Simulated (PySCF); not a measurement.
Isomers of C2H12SSi4, mass 179.974 u with the commonest isotopes. Method: PBE0/pcSseg-1 in PySCF (dipole) on a GFN2-xTB geometry, gas phase. One conformer each, none proved a minimum here; rigid rotors.

Question: Order these by rotational constant B, largest first.
A. `[CH3:1][SiH2:2][Si@@:3]1([SiH3:4])[SiH2:5][CH2:6][S:7]1` with C1–Si2–Si3–Si4 177°
B. `[CH2:1]=[CH:2][Si:3]([SiH3:4])([SiH3:5])[S:6][SiH3:7]` with C1–C2–Si3–Si4 115°, C2–Si3–S6–Si7 179°
C. `[CH3:1][C@H:2]1[SiH2:3][Si@@H:4]([S:5][SiH3:6])[SiH2:7]1` with Si3–Si4–S5–Si6 45°

Answer: A (865.3 MHz), B (699.9 MHz), C (674.6 MHz).

Question: Order these by rotational constant C, largest first.
A. `[CH2:1]=[CH:2][Si:3]([SiH3:4])([SiH3:5])[S:6][SiH3:7]` with C1–C2–Si3–Si4 115°, C2–Si3–S6–Si7 179°
B. `[CH3:1][SiH2:2][Si@@:3]1([SiH3:4])[SiH2:5][CH2:6][S:7]1` with C1–Si2–Si3–Si4 177°
C. `[CH3:1][C@H:2]1[SiH2:3][Si@@H:4]([S:5][SiH3:6])[SiH2:7]1` with Si3–Si4–S5–Si6 45°

Answer: A (695.2 MHz), C (632.0 MHz), B (618.5 MHz).

Question: Order these by out-of-plane moment Σ m c² = (Ia + Ib − Ic)/2, smallest first.
A. `[CH3:1][C@H:2]1[SiH2:3][Si@@H:4]([S:5][SiH3:6])[SiH2:7]1` with Si3–Si4–S5–Si6 45°
B. `[CH2:1]=[CH:2][Si:3]([SiH3:4])([SiH3:5])[S:6][SiH3:7]` with C1–C2–Si3–Si4 115°, C2–Si3–S6–Si7 179°
C. `[CH3:1][SiH2:2][Si@@:3]1([SiH3:4])[SiH2:5][CH2:6][S:7]1` with C1–Si2–Si3–Si4 177°

Answer: C (148.25 u·Å²), A (158.96 u·Å²), B (266.12 u·Å²).

```tsv
SMILES	point group	Ia (u·Å²)	Ib (u·Å²)	Ic (u·Å²)	κ	μa (D)	μb (D)	μc (D)
C=C[Si]([SiH3])([SiH3])S[SiH3]	near Cs	537.10	722.07	726.94	-0.96	0.40	0.15	0.68
C[SiH2][Si@@]1([SiH3])[SiH2]CS1	C1	529.47	584.07	817.05	0.47	0.56	0.65	1.72
C[C@H]1[SiH2][Si@@H](S[SiH3])[SiH2]1	–	368.37	749.16	799.62	-0.88	1.64	1.18	0.02
```

Run times: 3 timed runs behind this (PBE0/pcSseg-1 NMR shielding; inputs of 19 atoms) needed 73 to 97 s of wall time each, on one thread of Arm Neoverse N1. The hosts were shared with other jobs.
